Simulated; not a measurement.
AuMe3(PF3) (C3H9AuF3P) was relaxed with PBE-D4 (def2-SVP) in these states: neutral singlet, neutral triplet. The geometries follow in no particular order.

In the def2 sets Au takes a core potential; there is no spin–orbit coupling.

A:

Cartesian coordinates in Å:
```
Au 0.260 0.732 -0.268
C -1.746 1.357 0.298
H -2.109 0.589 1.004
H -2.332 1.381 -0.640
H -1.647 2.357 0.759
C 0.644 0.134 -2.323
H 1.594 -0.434 -2.320
H 0.715 1.067 -2.912
H -0.216 -0.493 -2.625
C 1.862 0.756 1.201
H 2.013 1.815 1.479
H 2.752 0.321 0.709
H 1.503 0.140 2.047
P -0.287 -2.306 0.626
F -0.647 -3.818 1.095
F -1.680 -2.017 -0.159
F -0.679 -1.579 2.028
```

B:

```xyz
17

Au   -0.053    0.022    0.093
C    -0.101   -1.961   -0.767
H     0.835   -2.496   -0.503
H    -0.207   -1.964   -1.871
H    -0.957   -2.515   -0.337
C    -1.075   -0.723    1.736
H    -1.048   -0.002    2.573
H    -0.617   -1.686    2.028
H    -2.121   -0.894    1.412
C    -0.053    1.941    1.042
H     0.551    1.878    1.970
H    -1.094    2.204    1.317
H     0.360    2.746    0.403
P     1.104    0.723   -1.800
F     1.534    2.250   -2.029
F     0.418    0.449   -3.220
F     2.524    0.028   -2.047
```

Judge from the bond lengths which geometry belongs to which state (an estimate).

A is the neutral triplet (Au1–P14 3.213 Å, Au1–C6 2.174 Å, Au1–C10 2.174 Å); B is the neutral singlet (Au1–P14 2.326 Å, Au1–C6 2.073 Å, Au1–C10 2.141 Å).

Of two timed runs behind this (PBE-D4/def2-SVP relaxation; inputs of 17 atoms), the shorter needed 1.7 min of wall time and the longer 5.3 min, on 4 threads of Arm Neoverse N1. Launch command: `dft run in.yaml --threads 4 --pin off --events-out ev --progress --plain --max-ram 4787MiB`. The hosts were shared with other jobs. The program was a development build.
